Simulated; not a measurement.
Mulliken charges of CH5BCl2O, SMILES `C[B-]([OH2+])(Cl)Cl` from ωB97M-V/def2-TZVPP (PBE0-D4/def2-TZVP geometry).

| atom | x (Å) | y (Å) | z (Å) | charge (e) |
| --- | --- | --- | --- | --- |
| C1 | -1.144 | -0.600 | 0.135 | -0.329 |
| B2 | 0.047 | 0.273 | -0.401 | 0.018 |
| O3 | 1.316 | 0.121 | 0.688 | -0.048 |
| Cl4 | 0.841 | -0.318 | -1.951 | -0.201 |
| Cl5 | -0.220 | 2.092 | -0.378 | -0.201 |
| H6 | -1.992 | -0.526 | -0.550 | 0.122 |
| H7 | -1.483 | -0.261 | 1.117 | 0.108 |
| H8 | -0.870 | -1.655 | 0.207 | 0.108 |
| H9 | 2.066 | -0.204 | 0.165 | 0.211 |
| H10 | 1.522 | 1.026 | 0.971 | 0.211 |

By hand: the dipole of these point charges (1 e Å = 4.8032 D).

Σ q r = (0.449, -0.258, 0.699) e Å, of length 0.870 e Å = 4.18 D.

How does the dipole of the full density compare? (Estimate.)

The program gave: (0.564, -0.122, 0.569) e Å, 3.89 D; the point charges give 1.07 times that, at 15° from its direction.

Point charges leave out the atoms' own dipoles, such as those of lone pairs, and Mulliken's split depends on the basis, so the close match here is no proof of good charges.

Wall times of runs on this molecule (10 atoms): PBE0-D4/def2-TZVPP single point, 8 s on 2 threads; PBE0-D4/def2-TZVP vibrational analysis, 65 s on one NVIDIA H100 GPU, with 2 threads. The processor was AMD EPYC 7R13. The hosts and some GPUs were shared, and the program was a development build.
